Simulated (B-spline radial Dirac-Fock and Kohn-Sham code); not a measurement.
**Magnetic form factor of the 3d shell of Bh⁸²⁺**

System: Bh⁸²⁺, [Ar] 3d7 (predicted ground configuration).

Input file task.json (cfg lists n, l and occupation; rrms is the nuclear radius in fm):

```json
{"items": [{
  "Z": 107,
  "q": 82,
  "cfg": [[1, 0, 2], [2, 0, 2], [2, 1, 6], [3, 0, 2], [3, 1, 6], [3, 2, 7]],
  "A": 270,
  "rrms": 5.9733,
  "do": ["scatter"],
  "s": [0.0, 0.03, 0.04, 0.05, 0.07, 0.09, 0.11, 0.14, 0.18, 0.23, 0.3, 0.39, 0.5, 0.64, 0.82, 1.06, 1.36, 1.75, 2.25, 2.9, 3.73, 4.8, 6.18],
  "pz": [0, 0.1, 0.2, 0.3, 0.4, 0.5, 0.6, 0.8, 1.0, 1.2, 1.4, 1.6, 1.8, 2.0, 2.5, 3.0, 4.0, 5.0, 7.0, 10.0, 15.0, 20.0, 30.0, 40.0, 60.0, 100.0],
  "hv_scatter": [1000, 8047.8, 17479.3, 30000, 100000, 200000, 500000, 1000000]
}]}
```

Command: `python xray_run.py task.json out`

These are calculated numbers from a B-spline atomic structure program; the model is relativistic Hartree-Fock (Dirac-Fock) wave functions, averaged over the configuration. ⟨j_K⟩ is the integral of the 3d radial density with the spherical Bessel function j_K(4πsr), s = sin θ/λ.

```tsv
s (Å⁻¹)	⟨j0⟩	⟨j2⟩	⟨j4⟩
0	1.0000	0.0000	0.0000
0.03	0.9999	0.0000	0.0000
0.04	0.9998	0.0001	0.0000
0.05	0.9997	0.0001	0.0000
0.07	0.9995	0.0002	0.0000
0.09	0.9992	0.0003	0.0000
0.11	0.9988	0.0005	0.0000
0.14	0.9980	0.0008	0.0000
0.18	0.9967	0.0013	0.0000
0.23	0.9947	0.0021	0.0000
0.3	0.9909	0.0036	0.0000
0.39	0.9847	0.0061	0.0000
0.5	0.9750	0.0099	0.0000
0.64	0.9594	0.0161	0.0001
0.82	0.9342	0.0260	0.0003
1.06	0.8924	0.0420	0.0008
1.36	0.8292	0.0656	0.0020
```

Radial moments of the shell: ⟨r²⟩ = 0.01375, ⟨r⁴⟩ = 0.0003180, ⟨r⁶⟩ = 1.110e-05 in powers of bohr.
